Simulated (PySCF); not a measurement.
H₆BClO₂Si₂ (SMILES OB(O)[SiH2][SiH2]Cl), singlet, geometry from GFN2-xTB. Base run: CASSCF(4,3)/STO-3G in PySCF.

Input for PySCF:
```python
from pyscf import gto, scf, mcscf
import numpy

mol = gto.M(
    atom='''
Si    1.26555662    0.67226708    0.11512090
Cl    3.02108132   -0.34625817    0.20367630
Si   -0.50527505   -0.80279795   -0.10036418
B    -2.26707910    0.08295621   -0.14618235
O    -2.26134007    1.43260774   -0.10225302
O    -3.48490626   -0.51928509   -0.21881471
H     1.25221387    1.48985832    1.33174361
H     1.43758985    1.60753749   -1.00020716
H    -0.30030726   -1.65701513   -1.29350961
H    -0.44222187   -1.82490035    0.97086913
H    -3.12604615    1.84990374   -0.12743477
H    -3.51818681   -1.47292513   -0.25109871
''',
    basis='sto-3g',
    verbose=3,
)

mf = scf.RHF(mol)
mf.kernel()
mc = mcscf.CASSCF(mf, 3, 4)
mc.fix_spin_(ss=0.0)
mc.kernel()
occ = numpy.linalg.eigvalsh(mc.fcisolver.make_rdm1(mc.ci, mc.ncas, mc.nelecas))[::-1]
ss = mc.fcisolver.spin_square(mc.ci, mc.ncas, mc.nelecas)[0]
print('natural occupations', occ.round(4), ' <S^2>', round(ss, 4))
```

Each row names what was changed in the base input (with any setting that the change needs).

```csv
change,ΔE vs base (kcal/mol),natural occupations,<S^2> of the state,core-seconds (rough)
base,0.000,2.00 1.99 0.01,0.00,6
"active space = 4 electrons, 6 orbitals",___,___,0.00,10
start = MP2 natural orbitals,0.022,2.00 1.98 0.02,0.00,4
conv_tol = 1e-5,6.70,2.00 2.00 0.00,0.00,0.5
solver = newton,0.022,2.00 1.98 0.02,0.00,4
correction = SC-NEVPT2,-119.4,2.00 1.99 0.01,0.00,6
orbitals = fixed (CASCI); correction = SC-NEVPT2,___,2.00 2.00 0.00,0.00,0.6
state_average = 2 states,6.15,-,-,6
"active space = 6 electrons, 5 orbitals",-7.25,2.00 1.98 1.98 0.02 0.02,0.00,5
"active space = 8 electrons, 9 orbitals",-25.49,1.99 1.98 1.98 1.97 0.03 0.02 0.02 0.01 0.00,0.00,9
"active space = 10 electrons, 9 orbitals",___,___,0.00,20
```

### Question
Some entries are withheld; supply them.

### Answer

- active space = 4 electrons, 6 orbitals, ΔE vs base (kcal/mol): -11.20
- active space = 4 electrons, 6 orbitals, natural occupations: 1.98 1.97 0.03 0.02 0.00 0.00
- orbitals = fixed (CASCI); correction = SC-NEVPT2, ΔE vs base (kcal/mol): -118.0
- active space = 10 electrons, 9 orbitals, ΔE vs base (kcal/mol): -23.17
- active space = 10 electrons, 9 orbitals, natural occupations: 1.99 1.99 1.99 1.98 1.97 0.03 0.02 0.02 0.01

Active orbitals are taken around the Fermi level unless the row says otherwise; CASSCF can end in different local minima, and two programs can end on different orbitals. State-averaged rows give the lowest state.
